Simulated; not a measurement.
Reaction (ligand exchange at the Al–C bond): `CO[CH2][AlH][CH3]` + `NC[SiH3]` → `[CH3][AlH][NH]C[SiH3]` + `COC`

Program: an electronic-structure code. Geometries: PBE0-D4/def2-TZVP. ΔE: electronic, gas phase. CBS: MP2 limit from def2 TZ/QZ plus the TZ coupled-cluster correction, frozen cores. DFT in def2-TZVPP. Each species was taken in one conformer, which may not be the lowest.

(1) Is it downhill or uphill in electronic energy at CCSD(T)/CBS, and by how much? (Best estimate.)

(2) What do these levels give: r2SCAN0-D4, PBE-QIDH, r2SCAN, CCSD(T)/def2-SVP, HF/def2-TZVPP, MP2/def2-TZVPP? (Estimate.)

(3) What do rigid-rotor, harmonic-oscillator terms from PBE0-D4/def2-TZVP frequencies (298.15 K, 1 bar) make of the CCSD(T)/CBS value? (Best estimate.)

Largest T1 diagnostic among the species: 0.012.

## Answers

(1) Computed: Downhill: ΔE = -1.29 eV.

(2) Computed: r2SCAN0-D4 -1.29, PBE-QIDH -1.29, r2SCAN -1.28, CCSD(T)/def2-SVP -1.38, HF/def2-TZVPP -1.37, MP2/def2-TZVPP -1.34 eV.

(3) The program gave: ΔZPE = +0.03 eV, ΔH = -1.26 eV, ΔS = -7 J/(mol·K), ΔG = -1.24 eV.

Leaving LDA and LC-ωPBE aside and taking each functional with its dispersion term where it has one, the values, not all of them listed here, spread over 0.13 eV, from BHLYP-D4 to revPBE-D4. At CCSD(T), def2-SVP lies −0.09 eV from the extrapolated value and def2-TZVPP −0.02 eV. From BLYP to BHLYP (50 % exact exchange), in def2-TZVPP and without D4, ΔE moves by −0.04 eV.

Wall-clock times of runs on species here (9 to 15 atoms): revPBE-D4/def2-TZVPP single point (4 runs), 0.9 to 2.7 s each; CCSD(T)/def2-TZVPP single point (4 runs), 17 s to 4.5 min each. They ran on 2 to 4 threads of various Arm Neoverse and Intel Xeon processors (where recorded). Some hosts were shared, so the times are rough. The program was a development build.
